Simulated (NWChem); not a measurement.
Species: In₂F₆; SMILES of its parts [F][In]([F])[F].[F][In]([F])[F]

```xyz
8

In     0.0000     1.6701     0.0000
In     0.0000    -1.6701     0.0000
F      0.0000     0.0000     1.3327
F      1.7887     2.4501     0.0000
F     -1.7887     2.4501     0.0000
F      0.0000     0.0000    -1.3327
F      1.7887    -2.4501     0.0000
F     -1.7887    -2.4501     0.0000
```
Atoms are numbered in this order, from 1.

Results from NWChem. The geometry was optimised at PBE-D3(BJ)/def2-SVP. No frequency run checked for a minimum. def2 effective core potentials on In; no spin-orbit coupling.

Question: Predict the results for B3LYP/def2-SVP. Quantities: highest occupied level (eV); orbital gap (eV).

Answer: The highest occupied level (eV) is -10.67 and the orbital gap (eV) comes out as 6.56.
